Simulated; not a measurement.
Consider the formal exchange of groups at the Si–S bond: `B[SiH](C)S` + SiH₄ → `B[SiH](C)[SiH3]` + H₂S.

Calculated with an electronic-structure code (gas phase, PBE0-D4/def2-TZVP geometries, no zero-point term in ΔE). CBS: MP2 limit from def2 TZ/QZ plus the TZ coupled-cluster correction, frozen cores. This one scheme is used for every species. Functionals use def2-TZVPP. Each species was taken in one conformer, which may not be the lowest.

| level | ΔE (kJ/mol) |
| --- | --- |
| LDA (SPW92) | 37.2 |
| BHLYP-D4 | 58.5 |
| ωB97X-V | 54.4 |
| B2PLYP | 56.4 |

(1) What does CCSD(T)/CBS give? (Estimate.)

Largest T1 diagnostic among the species: 0.013.

Results:

(1) The program gave: +54.5 kJ/mol. The listed levels differ from it by -17.3, 4.0, -0.1, 1.9 kJ/mol.

From r2SCAN to r2SCAN0 (25 % exact exchange), in def2-TZVPP and without D4, ΔE moves by +3.4 kJ/mol. At CCSD(T), def2-SVP lies −6.3 kJ/mol from the extrapolated value and def2-TZVPP −2.1 kJ/mol.

CCSD(T)/CBS has its own doubt, a few kJ/mol and more with outer-core shells, so smaller differences from it don't rank the levels.

Wall-clock times of runs on species here (3 to 13 atoms): CCSD(T)/def2-SVP single point (4 runs), 0.15 to 7.5 s each; PBE0-D4/def2-TZVP vibrational analysis (4 runs), 2.9 s to 5.8 min each. They ran on 2 to 4 threads of Arm Neoverse N1 or Arm Neoverse V1 (where recorded). Some hosts were shared, so the times are rough. The program was a development build.
